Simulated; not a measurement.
The numbers below are computed, except where a source is named.
Problem. Coherent X-ray form factor from a spherical all-electron density. Code: a radial shooting solver on a logarithmic mesh with Libxc functionals. Model: scalar-relativistic Kohn-Sham, PBE, spin-polarised, spherical densities, point nucleus.

sin(theta)/lambda (1/angstrom)  f0 (electrons)
0.05                                    89.150
0.1                                     86.750
0.15                                    83.193
0.2                                     78.979
0.25                                    74.570
0.3                                     70.295
0.4                                     62.739
0.5                                     56.547
0.6                                     51.342
0.8                                     42.875
1                                       36.375
1.25                                    30.139
1.5                                     25.179
2                                       18.213

The species is in the configuration that NIST lists as its ground one. Which atom or ion scatters so?

Solution. The plutonium ion Pu4+, [Rn] 5f4. Extrapolating in s^2 from the first two rows gives f0(0) = 89.9, near the electron count 90; among species with that count, the fall with angle is slower the higher Z, and the table is that of Z = 94; from so few rows the species is fixed only to a neighbour or two.

The run behind this took 0.42 s of wall time on one thread of Arm Neoverse V1. The host was shared with other jobs.
